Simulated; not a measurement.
Values are calculated unless marked as measured or tabulated.
Species: No97+. Configuration: [He] 2s2 2p1 (the NIST ground configuration).

Level of theory: scalar-relativistic Kohn-Sham, PBE, spin-unpolarised, spherical densities, point nucleus (a radial shooting solver on a logarithmic mesh with Libxc functionals).

Energy parts (hartree):
part                       energy
total                 -16843.6682
kinetic                24255.7931
electron-nucleus      -41394.1072
Hartree                  422.5250
exchange-correlation    -127.8790

Orbitals (lengths in bohr, moments of r in powers of bohr; <r^-3> diverges for s and p1/2):
| orbital | occ. | eigenvalue (hartree) | <r^-3> |
|---|---|---|---|
| 1s | 2 | -6042.863 | - |
| 2s | 2 | -1530.067 | - |
| 2p | 1 | -1309.934 | 81490 |
| 3s | 0 | -638.8960 | - |
| 3p | 0 | -574.3848 | 25990 |

The highest occupied level is 2p at -35645 eV. For comparison, the ionisation energy in NIST's Atomic Spectra Database is 41200 eV (theoretical). In exact Kohn-Sham theory the highest level is minus the ionisation energy, but local and semilocal functionals leave it too shallow, through self-interaction and a potential that decays too fast; potentials with the right tail come closer. The density falls to 0.001 e/bohr^3 at r = 0.21 bohr.

Beside tabulated values, note that spin-unpolarised runs miss the spin-polarisation part of the exchange energy of open shells, and scalar-relativistic runs lack spin-orbit coupling.

Cost: the calculation behind this needed 0.05 s of wall time on one thread (processor not recorded).
